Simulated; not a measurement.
Species: the nobelium ion No49+. Configuration: [Kr] 4d10 4f7 (the NIST ground configuration).

All-electron calculation, scalar-relativistic Kohn-Sham, LDA (Slater exchange, VWN5 correlation), spin-polarised, spherical densities, finite nucleus; open shells are filled with parallel spins first (spin-orbit coupling, left out, can overturn this in heavy ions); Fermi nuclear charge, rms radius 5.9 fm (estimated from 0.836 A^(1/3) + 0.57 fm). Program: a radial shooting solver on a logarithmic mesh with Libxc functionals.

Energy parts (hartree):
total: -34976.0733
kinetic: 43538.8355
electron-nucleus: -86138.4844
Hartree: 8085.7057
exchange-correlation: -462.1301

Orbitals (lengths in bohr, moments of r in powers of bohr; r(90%) holds 90 % of the orbital's charge):
orbital	occ.	eigenvalue (hartree)	r(90%)	<r>
1s up	1	-5587.809	0.0218	0.01162
1s down	1	-5587.811	0.0218	0.01162
2s up	1	-1153.972	0.0766	0.04872
2s down	1	-1153.944	0.0765	0.04871
2p up	3	-935.6437	0.0770	0.04691
2p down	3	-935.6153	0.0770	0.04691
3s up	1	-359.3098	0.185	0.1257
3s down	1	-358.8482	0.185	0.1256
3p up	3	-299.8747	0.198	0.1322
3p down	3	-299.3703	0.198	0.1321
3d up	5	-256.6770	0.186	0.1208
3d down	5	-256.2710	0.186	0.1207
4s up	1	-149.3917	0.372	0.2614
4s down	1	-148.7462	0.372	0.2617
4p up	3	-128.9742	0.404	0.2820
4p down	3	-128.3870	0.405	0.2825
4d up	5	-112.1174	0.416	0.2849
4d down	5	-111.5367	0.417	0.2856
4f up	7	-96.60014	0.396	0.2646
4f down	0	-95.90987	0.397	0.2654

The highest occupied level is 4f up at -2628.6 eV. The spin density at the nucleus is -304.4 e/bohr^3 (1s -0.2, 2s -90.4, 3s -550.1, 4s 336.2). For comparison, the ionisation energy in NIST's Atomic Spectra Database is 2570 eV (theoretical). In exact Kohn-Sham theory the highest level is minus the ionisation energy, but local and semilocal functionals leave it too shallow, through self-interaction and a potential that decays too fast; potentials with the right tail come closer.

The run behind this took 0.19 s on one thread (processor not recorded).
